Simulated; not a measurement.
Reaction (cleavage of the B–B bond): `BB1C=C1` + `OCO` → `BOCO` + `B1C=C1`

Computed with an electronic-structure code on PBE0-D4/def2-TZVP structures; ΔE is electronic, products minus reactants. CCSD(T)/CBS adds triple-zeta CCSD(T) − MP2 to the extrapolated MP2 energy (def2 sets, frozen cores). This one scheme is used for every species. Functionals use def2-TZVPP. B3LYP here is the variant with VWN-RPA as its local correlation; programs differ in this. One conformer a species, not always the lowest.

(1) Is it downhill or uphill in electronic energy at CCSD(T)/CBS, and by how much? (An estimate is asked.)

(2) What do these levels give: r2SCAN-D4, PBE0-D4, B3LYP-D4, ωB97X-V, B2PLYP, PBE, B3LYP, HF/def2-TZVPP, CCSD/def2-TZVPP, CCSD(T)/def2-TZVPP, MP2/CBS(def2), CCSD/CBS(def2)? (An estimate is asked.)

Largest T1 diagnostic among the species: 0.013.

Answers

(1) The calculation gave: Downhill: ΔE = -31.3 kcal/mol.

(2) The program gave: r2SCAN-D4 -29.7, PBE0-D4 -29.2, B3LYP-D4 -31.4, ωB97X-V -31.3, B2PLYP -32.2, PBE -28.2, B3LYP -31.3, HF/def2-TZVPP -33.7, CCSD/def2-TZVPP -31.7, CCSD(T)/def2-TZVPP -31.8, MP2/CBS(def2) -32.1, CCSD/CBS(def2) -31.3 kcal/mol.

In def2-TZVPP, CCSD(T) changes the Hartree–Fock value by +1.9 kcal/mol (the triples alone add −0.0 kcal/mol) and MP2 changes it by +1.1 kcal/mol. From PBE to PBE0 (25 % exact exchange), in def2-TZVPP and without D4, ΔE moves by −1.0 kcal/mol.

Wall-clock times of runs on species here (6 to 9 atoms): PBE0-D4/def2-TZVPP single point (4 runs), 0.85 to 3.1 s each; r2SCAN-D4/def2-TZVPP single point (4 runs), 1.6 to 4.9 s each; PBE0-D4/def2-TZVP relaxation (4 runs), 4.5 to 21 s each; PBE0-D4/def2-TZVP vibrational analysis (3 runs), 16 s to 2 min each. They ran on 2 threads of various AMD EPYC, Arm Neoverse and Intel Xeon processors. The hosts were shared with other jobs. The program was a development build.
